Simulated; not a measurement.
Basis sets compared for cis-[Mn(NH3)2(ox)2]- (C4H6MnN2O8⁻). Charge -1, multiplicity 5. Geometry PBE-D4/def2-SVP. The program on 2 threads of AMD EPYC 7R13 on a shared host and a share (18 GiB) of an NVIDIA H100 80GB HBM3; times are rough, and most runs start from earlier orbitals.

| atom | x (Å) | y (Å) | z (Å) |
| --- | --- | --- | --- |
| C1 | -1.275 | -2.282 | -1.310 |
| C2 | 0.276 | -2.526 | -1.238 |
| C3 | -1.104 | 1.651 | 2.017 |
| C4 | -0.361 | 0.544 | 2.850 |
| Mn5 | -0.126 | -0.129 | 0.117 |
| N6 | -0.305 | 1.000 | -1.888 |
| N7 | 1.990 | 0.790 | 0.302 |
| O8 | -1.637 | -1.166 | -0.720 |
| O9 | -2.012 | -3.067 | -1.894 |
| O10 | 0.828 | -3.471 | -1.779 |
| O11 | 0.910 | -1.582 | -0.553 |
| O12 | -1.083 | 1.408 | 0.713 |
| O13 | -1.618 | 2.635 | 2.525 |
| O14 | -0.299 | 0.606 | 4.071 |
| O15 | 0.178 | -0.381 | 2.088 |
| H16 | -0.595 | 1.950 | -1.620 |
| H17 | -1.143 | 0.505 | -2.224 |
| H18 | 0.380 | 1.046 | -2.651 |
| H19 | 2.285 | 1.761 | 0.148 |
| H20 | 2.580 | 0.153 | -0.249 |
| H21 | 2.131 | 0.555 | 1.295 |

Single mean-field runs in def2-TZVP are fitted with def2-universal-jkfit. Another isomer (quintet) lies 0.41 eV lower at PBE0-D4/def2-TZVP; other spin states weren't run for this one.

| level | functions | energy (Eh) | HOMO (eV) | LUMO (eV) | wall time |
| --- | --- | --- | --- | --- | --- |
| PBE-D4/def2-SVP | 257 | -2016.7435 | -0.80 | 0.30 | 7 s |
| PBE0-D4/def2-SVP | 257 | -2016.7210 | -3.23 | 0.47 | 9 s |

Question: Estimate the rows for PBE-D4/def2-TZVP (with forces), PBE0-D4/def2-TZVP.

Answer: 
```
                         level  functions  energy (Eh)  HOMO (eV)  LUMO (eV)  wall time
PBE-D4/def2-TZVP (with forces)        515   -2017.9186      -1.20      -0.09       11 s
             PBE0-D4/def2-TZVP        515   -2017.8865      -3.53       0.30       12 s
```
